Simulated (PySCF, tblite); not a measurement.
Isomers of C3H12N2S2Si2, one GFN2-xTB conformer each. Single-point energies are computed at PBE0/pcSseg-1 (PySCF, gas phase, no added dispersion term), electronic only.

```tsv
SMILES	GFN2-xTB relative energy (kcal/mol)
CN[Si@@H]1N[Si@@H](S)CCS1	0.0
CN[Si@@H]1CSC[Si@H](S)N1	23.9
```

Conformers: `[CH3:1][NH:2][Si@@H:3]1[NH:4][Si@@H:5]([SH:6])[CH2:7][CH2:8][S:9]1` with C1–N2–Si3–N4 -70°, N4–Si5–S6–H -67°, N2–Si3–N4–Si5 -91°, Si3–N4–Si5–S6 -167°, N4–Si5–C7–C8 9°, Si5–C7–C8–S9 57°; `[CH3:1][NH:2][Si@@H:3]1[CH2:4][S:5][CH2:6][Si@H:7]([SH:8])[NH:9]1` with C1–N2–Si3–C4 -177°, C6–Si7–S8–H -177°, N2–Si3–C4–S5 -170°, Si3–C4–S5–C6 71°, C4–S5–C6–Si7 -71°, S5–C6–Si7–S8 173°.

Question: What does PBE0/pcSseg-1 give for the same structures?

Answer: 
| SMILES | PBE0/pcSseg-1 E (Eh) | PBE0/pcSseg-1 (kcal/mol) | GFN2-xTB (kcal/mol) | point group |
| --- | --- | --- | --- | --- |
| CN[Si@@H]1N[Si@@H](S)CCS1 | -1605.68152 | 0.0 | 0.0 | C1 |
| CN[Si@@H]1CSC[Si@H](S)N1 | -1605.65391 | 17.3 | 23.9 | C1 |

Both levels put the same isomer lowest. 

Question: Which frontier levels, dipoles and rotational constants go with these structures?

Answer: 
```
                   SMILES  HOMO (eV, PBE0/pcSseg-1)  LUMO (eV)  dipole (D)       A, B, C (MHz)
CN[Si@@H]1N[Si@@H](S)CCS1                     -6.83       0.40        2.31  1194, 602.2, 432.6
 CN[Si@@H]1CSC[Si@H](S)N1                     -6.15       0.45        3.47  1019, 632.2, 416.3
```

Question: What happens when harmonic zero-point energies from GFN2-xTB frequencies are added?

Answer: 
```csv
SMILES,ZPE (kcal/mol),electronic (kcal/mol),with ZPE (kcal/mol)
CN[Si@@H]1N[Si@@H](S)CCS1,95.9,0.0,0.0
CN[Si@@H]1CSC[Si@H](S)N1,94.7,17.3,16.1
```

The zero-point energies span 1.2 kcal/mol. The order is unchanged.

Wall-clock times with 21 atoms in the input: PBE0/pcSseg-1 NMR shielding in PySCF (2 runs), 1.9 to 2.1 min each. They ran on one thread of Arm Neoverse N1. The times give a sense of scale. The hosts were shared with other jobs.
